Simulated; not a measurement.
All-electron atom: I3+ in [Kr] 4d10 5s2 5p2.

Method: non-relativistic Kohn-Sham, PBEsol, spin-polarised, spherical densities, point nucleus; open shells are filled with parallel spins first (spin-orbit coupling, left out, can overturn this in heavy ions); relativity is left out, which matters for an element this heavy; computed with a radial shooting solver on a logarithmic mesh with Libxc functionals.

Energy parts (hartree):
part                        energy
total                  -6915.09728
kinetic                 6912.38164
electron-nucleus      -16361.17585
Hartree                 2705.89030
exchange-correlation    -172.19338

Orbitals (lengths in bohr, moments of r in powers of bohr; r(90%) holds 90 % of the orbital's charge):
\begin{tabular}{lrrrrrr}
orbital & occ. & eigenvalue (hartree) & <r^4> & r(90%) & <1/r> & <r^2> \\ \hline
1s up & 1 & -1163.668 & 3.063e-06 & 0.0510 & 52.45 & 0.001101 \\
1s down & 1 & -1163.665 & 3.063e-06 & 0.0510 & 52.45 & 0.001101 \\
2s up & 1 & -176.3383 & 0.0005435 & 0.190 & 12.04 & 0.01791 \\
2s down & 1 & -176.3368 & 0.0005435 & 0.190 & 12.04 & 0.01791 \\
2p up & 3 & -165.8067 & 0.0003534 & 0.170 & 12.05 & 0.01344 \\
2p down & 3 & -165.8040 & 0.0003534 & 0.170 & 12.05 & 0.01344 \\
3s up & 1 & -36.45065 & 0.02280 & 0.481 & 4.390 & 0.1228 \\
3s down & 1 & -36.44783 & 0.02280 & 0.481 & 4.390 & 0.1228 \\
3p up & 3 & -32.02023 & 0.02182 & 0.477 & 4.317 & 0.1174 \\
3p down & 3 & -32.01704 & 0.02182 & 0.477 & 4.317 & 0.1174 \\
3d up & 5 & -23.77789 & 0.01769 & 0.453 & 4.186 & 0.09867 \\
3d down & 5 & -23.77490 & 0.01769 & 0.453 & 4.186 & 0.09866 \\
4s up & 1 & -7.30128 & 0.6585 & 1.11 & 1.795 & 0.6690 \\
4s down & 1 & -7.29483 & 0.6562 & 1.11 & 1.795 & 0.6684 \\
4p up & 3 & -5.75118 & 0.8254 & 1.18 & 1.693 & 0.7367 \\
4p down & 3 & -5.74407 & 0.8196 & 1.17 & 1.694 & 0.7351 \\
4d up & 5 & -3.10714 & 1.597 & 1.39 & 1.452 & 0.9708 \\
4d down & 5 & -3.09586 & 1.552 & 1.38 & 1.457 & 0.9608 \\
5s up & 1 & -1.66986 & 23.22 & 2.71 & 0.6837 & 4.014 \\
5s down & 1 & -1.59748 & 23.22 & 2.71 & 0.6894 & 3.994 \\
5p up & 2 & -1.28680 & 37.42 & 3.05 & 0.6050 & 5.056 \\
5p down & 0 & -1.21157 & 38.79 & 3.09 & 0.6053 & 5.113 \\
\end{tabular}

The highest occupied level is 5p up at -35.016 eV. Virial ratio -V/T = 2.00039.

The calculation behind this took 0.17 s of wall time on one thread of Arm Neoverse V2. The host was shared, so the time is rough.
